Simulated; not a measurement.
`B1CBO1`. The species carries charge 0 and has multiplicity 1.

Z-matrix (Å, degrees):
```
B
B 1 1.876
O 1 1.394 2 47.7
C 1 1.572 2 53.4 3 -156.1
H 1 1.193 2 156.6 3 75.9
H 2 1.193 1 156.6 3 -75.9
H 4 1.095 1 108.0 2 104.0
H 4 1.086 1 125.8 2 -122.4
```

Give the diagnostics of a CCSD(T)/def2-TZVPP run (frozen core, the Gaussian-basis code of the program). (An estimate is asked.)

Computed: T1 = 0.0143, largest single amplitude 0.023, largest double 0.027, (T) share of the correlation energy 3.9 %, 10 CCSD cycles. The RHF solution is stable towards an unrestricted one. T1 lies under the customary mark of 0.02 for closed shells.
